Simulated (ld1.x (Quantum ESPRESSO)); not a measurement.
Pseudopotential generation for antimony (Sb): PAW, PBE, scalar-relativistic.

| Property | Result |
| --- | --- |
| Element | Sb |
| Generator | ld1.x (Quantum ESPRESSO) 7.5 |
| Type | PAW |
| Functional | PBE |
| Relativity | scalar-relativistic |
| Frozen core | [Kr] 4d10 |
| Valence charge | 5 |
| Reference configuration | 5s2 5p3 |
| Partial waves | 5s (bound): rcut 1.25, rcutus 1.65 bohr; 5s channel at 3 Ry: rcut 1.25, rcutus 1.65 bohr; 5p (bound): rcut 2.30, rcutus 2.75 bohr; 5p channel at 1.9 Ry: rcut 2.30, rcutus 2.75 bohr; 5d channel at -0.15 Ry: rcut 2.45, rcutus 2.75 bohr; 5d channel at 1.4 Ry: rcut 2.45, rcutus 2.75 bohr |
| Local potential | all-electron potential smoothed inside 2.60 bohr (lloc = -2) |
| Core correction | Bessel-smoothed model core inside 0.80 bohr |
| Augmentation charge | PSQ, inside the norm-conserving radii |

All-electron outer shells of the reference configuration (PBE, scalar-relativistic, ld1.x):

```csv
shell,level (eV),outermost node (bohr),outermost maximum (bohr)
4p,-101.79,0.39,0.76
4d,-33.51,0.38,0.84
5s,-12.83,0.95,1.90
5p,-4.83,1.04,2.35
```

Question: Does the generator finish with these settings?

Answer: No. ld1.x (Quantum ESPRESSO) 7.5 stopped with "new_paw_hamiltonian: negative rho": the pseudo-density turned negative during the self-consistent test, most likely because a state had been found with a wrong node count and its wave set to zero before. Before that it printed "Warning: n=1, l=0 expected 0 nodes, found 1".

Time and hardware: the calculation behind this lasted 0.53 s of wall time on one thread (processor not recorded).
